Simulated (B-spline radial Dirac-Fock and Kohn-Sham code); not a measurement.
# Run log: Ac

ΔSCF core binding energies without Breit or QED terms, calculated with a radial atomic solver. Keys: rel is the Hamiltonian (dirac, or spin-free x2c and nr, where L3 and M5 stand for the whole 2p and 3d shells), method is hf or an exchange,correlation pair (spin-unpolarised, also for the hole states), nuc the nuclear model, radius_factor scales its radius, rmax is the box in bohr, h the logarithmic mesh step, order the B-spline order, points the quadrature points per cell, c_factor scales the speed of light, and damp, ndamp, maxit and tol steer the iteration. The run stops when the commutator error falls below 10·tol·max(1, Z/10), or the numerical noise floor, and the energy has settled to about 1e-8 Ha; the virial ratio is −V/T.

Input (task.json):

```json
{"items": [{"Z": 89, "q": 0, "cfg": [[1, 0, 2], [2, 0, 2], [2, 1, 6], [3, 0, 2], [3, 1, 6], [3, 2, 10], [4, 0, 2], [4, 1, 6], [4, 2, 10], [4, 3, 14], [5, 0, 2], [5, 1, 6], [5, 2, 10], [6, 0, 2], [6, 1, 6], [6, 2, 1], [7, 0, 2]], "A": 227, "rrms": 5.6697, "do": "settings", "holes": ["K", "L3", "M5"],
  "settings": [{"rel": "dirac", "method": "hf", "nuc": "fermi", "radius_factor": 1.0, "rmax": 45.0, "h": 0.3, "order": 8, "points": 10, "c_factor": 1.0, "maxit": 60, "damp": 0.5, "ndamp": 3, "tol": 1e-08}]}]}
```

Command: `python xray2_run.py task.json out`

Ground-state iterations:

```
iter   energy (Ha)        error
   1   -25760.45220057  3.10e+00
   2   -25762.09071000  1.44e-01
   3   -25762.23335191  5.14e-02
   4   -25762.24892550  2.24e-02
   5   -25762.25137901  4.58e-03
   6   -25762.25165140  9.46e-04
   7   -25762.25167012  2.92e-04
   8   -25762.25167364  6.17e-05
   9   -25762.25167386  1.98e-05
  10   -25762.25167389  5.41e-06
  11   -25762.25167390  4.85e-07
```

The ground state converged in 11 iterations, with total energy -25762.25167 Ha, virial ratio 1.83176 and highest orbital energy -4.69 eV. ΔSCF binding energies: K (1s) 107414.1 eV, L3 (2p3/2) 15929.2 eV, M5 (3d5/2) 3233.0 eV.
